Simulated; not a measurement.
Bk94+, 3 electrons, occupied as [He] 2s1. All-electron calculation, Dirac Kohn-Sham, relativistic LDA (MacDonald-Vosko exchange, VWN5 correlation), spin-unpolarised, spherical densities, finite nucleus; Fermi nuclear charge, rms radius 5.82 fm (estimated from 0.836 A^(1/3) + 0.57 fm). Program: a radial shooting solver on a logarithmic mesh with Libxc functionals.

Unscreened Slater integrals over Kohn-Sham orbitals (eV). Large and small components are both included. Empty in this configuration: 2p1/2.

\begin{tabular}{lr}
integral & value \\ \hline
F0(2s1/2,2s1/2) & 493.99 \\
F0(2s1/2,1s1/2) & 731.80 \\
G0(2s1/2,1s1/2) & 103.61 \\
F0(2s1/2,2p1/2) & 542.38 \\
G1(2s1/2,2p1/2) & 257.82 \\
F0(1s1/2,1s1/2) & 2079.6 \\
F0(1s1/2,2p1/2) & 882.36 \\
G1(1s1/2,2p1/2) & 138.22 \\
F0(2p1/2,2p1/2) & 626.16 \\
\end{tabular}

The calculation behind this took 0.02 s (wall time) on one thread (processor not recorded).
